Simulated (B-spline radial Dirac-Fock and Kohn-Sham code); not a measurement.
**K-line shifts caused by a second vacancy in At⁵⁷⁺**

System: At⁵⁷⁺, configuration 1s2 2s2 2p6 3s2 3p6 3d10.

The run's input, task.json:

```json
{"items": [{
  "Z": 85,
  "q": 57,
  "cfg": [[1, 0, 2], [2, 0, 2], [2, 1, 6], [3, 0, 2], [3, 1, 6], [3, 2, 10]],
  "A": 210,
  "rrms": 5.5391,
  "do": ["binding", "quiet", "double"]
}]}
```

Run with: `python xray_run.py task.json out`

These are calculated numbers from a B-spline atomic structure program; the model is relaxed Dirac-Fock hole states (ΔSCF) with Breit and QED corrections and a finite nucleus. Each two-hole energy is an average over J within one jj subconfiguration, not an observable level; in light atoms, where LS coupling holds, the j-resolved values are not observed lines, and for a K spectator the Kα1 hypersatellite is nearly forbidden. Correlation and solid-state effects are left out.

Lines without a spectator: Kα2 (K-L2) 79016.8 eV, Kα1 (K-L3) 81602.8 eV, Kβ3 (K-M2) 91998.3 eV, Kβ1 (K-M3) 92617.6 eV. Shifts in eV with one spectator hole (a dash: not computed, or left out as unreliable):

```tsv
spectator hole	Kα2	Kα1	Kβ3	Kβ1
K (1s)	+1224.3	+1352.0	+1601.2	+1633.3
L2 (2p1/2)	+168.5	+236.7	–	+429.6
L3 (2p3/2)	+109.1	+127.3	+292.8	–
M2 (3p1/2)	–	+43.6	+81.8	+97.0
M3 (3p3/2)	+20.65	–	+64.9	+68.2
M4 (3d3/2)	+8.26	+5.64	–	–
M5 (3d5/2)	+1.71	+7.71	–	–
```
